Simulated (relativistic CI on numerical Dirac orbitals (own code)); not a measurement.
**U⁶⁺: 5d photoemission**

Computed with this model: Dirac-Coulomb-Breit CI, KLI orbitals optimised for each configuration, QED by a radiative potential, valence Slater integrals scaled by 0.8, multiplet model of photoemission in the sudden approximation; configurations [Xe] 4f14 5d10 6s2 6p6 → [Xe] 4f14 5d9 6s2 6p6; 300 K; Lorentzian 1.12 eV and Gaussian 0.6 eV FWHM. Energies are those of the free ion, without screening or charge transfer. The energies are binding energies and can lie tens of eV above those of solids. S is read from ⟨S²⟩ = S(S + 1).

free ion: ground-state S = 0.00, centroid 183.28 eV. Peaks (eV, height): 180.0 (100), 188.2 (67).

Strongest unbroadened transitions for free ion:

| Energy (eV) | Relative strength |
| --- | --- |
| 179.94 | 100.0 |
| 188.28 | 66.7 |
